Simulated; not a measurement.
Bk, 97 electrons, occupied as [Rn] 5f9 7s2. All-electron calculation, scalar-relativistic Kohn-Sham, LDA (Slater exchange, VWN5 correlation), spin-unpolarised, spherical densities, finite nucleus; Fermi nuclear charge, rms radius 5.82 fm (estimated from 0.836 A^(1/3) + 0.57 fm). Program: a radial shooting solver on a logarithmic mesh with Libxc functionals.

Radial electron density D(r) = 4 pi r^2 rho(r):

r (bohr)  D(r) (e/bohr)
0.00136           42.11
0.001596          50.43
0.001873          59.89
0.002198          70.43
0.002579          81.89
0.003027          93.97
0.003552          106.2
0.004168          117.9
0.004892          128.2
0.00574           136.3
0.006791          141.5
0.007969          142.6
0.009352          140.0
0.01097           134.6
0.01288           128.5
0.01511           124.6
0.01774           126.0
0.02081           134.9
0.02442           151.2
0.02866           171.0
0.03363           187.6
0.03979           193.7
0.04669           185.6
0.05479           168.9
0.0643            155.3
0.07546           156.1
0.08855           171.4
0.1039            186.7
0.1219            183.4
0.1431            157.9
0.1679            128.6
0.1986            119.3
0.2331            131.2
0.2736            138.7
0.321             122.0
0.3767            88.01
0.4421            59.75
0.5188            48.55
0.6088            46.60
0.7145            42.39
0.8384            33.77
0.9839            24.97
1.164             18.37
1.366             13.90
1.603             9.965
1.881             6.448
2.207             3.783
2.59              2.147
3.04              1.303
3.567            0.8742
4.186            0.5959
4.912            0.3699
5.811            0.1872
6.819           0.07861
8.003           0.02577
9.391          0.006388
11.02          0.001159
12.93         0.0001486

D(r) has 4 maxima, at r = 0.00772, 0.0392, 0.111, 0.269 bohr, and minima at 0.0159, 0.0691, 0.192 bohr, inside which lie 1.82, 10.76, 30.16 electrons.

Cost: the calculation behind this took 1.6 s (wall time) on one thread (processor not recorded).
